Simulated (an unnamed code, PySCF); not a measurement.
B(H)3(CO) (CH3BO), SMILES B.[C-]#[O+] (of its parts, which are bonded in the computed structure), neutral, multiplicity 1. Atoms are numbered in the order given.

```xyz
6

B      0.0000     0.0000    -1.3296
H     -1.0163    -0.5868    -1.6486
H      0.0000     1.1735    -1.6486
H      1.0163    -0.5868    -1.6486
O      0.0000     0.0000     1.3182
C      0.0000     0.0000     0.1747
```
Charge 0, spin multiplicity 1.

The structure is a stationary point at PBE-D3(BJ)/def2-TZVP. The isomer is the one that the SMILES or the coordinates give; other isomers of the formula were not compared.

Vertical ionisation energy (IE) and electron affinity (EA) in eV. Rows of orbital energies are one-electron estimates. Where ΔSCF, EOM or ADC give a negative EA the extra electron is unbound and the value depends on the basis.

| level | IE | EA |
|---|---|---|
| −ε(HOMO), −ε(LUMO), PBE0/def2-TZVPD (PySCF) | 9.60 | 1.54 |
| −ε(HOMO), −ε(LUMO), PBE/def2-TZVPD (PySCF) | 8.30 | 2.57 |
| ADC(2)/aug-cc-pVDZ (PySCF) | 11.97 | -0.76 |
| ΔSCF, CAM-B3LYP/def2-TZVPD (unnamed code), final states of multiplicity 2 and 2 | 12.25 | -0.66 |
| ΔSCF, PBE/def2-TZVPD (unnamed code), final states of multiplicity 2 and 2 | ___ | ___ |

### Question
Some entries are withheld; supply them. (An estimate is asked for; the answer gives what the named calculation found.)

### Answer

- ΔSCF, PBE/def2-TZVPD (unnamed code), final states of multiplicity 2 and 2, IE: 12.01
- ΔSCF, PBE/def2-TZVPD (unnamed code), final states of multiplicity 2 and 2, EA: -0.59

### Question
What vertical singlet–triplet gap does ΔSCF give with CAM-B3LYP/def2-TZVPD (unnamed code) and with PBE/def2-TZVPD (unnamed code)? (The exact figures need the calculation; the answer reports its results.)

### Answer
6.09 and 5.95 eV (triplet above singlet where positive).

Computed lowest 1s main lines (those of the lightest heavy element) from CVS-ADC(2)-x/aug-cc-pVDZ (PySCF, non-relativistic), with pole strengths:
196.0 eV (1.55).

### Question
Beyond the first one, list the lowest photoelectron lines from ADC(2)/aug-cc-pVDZ (PySCF 2.14.0) with their pole strengths (two spins summed). (The exact figures need the calculation; the answer reports its results.)

### Answer
13.93 eV (1.80), 16.85 eV (1.72), 16.85 eV (1.72), 17.97 eV (1.68).
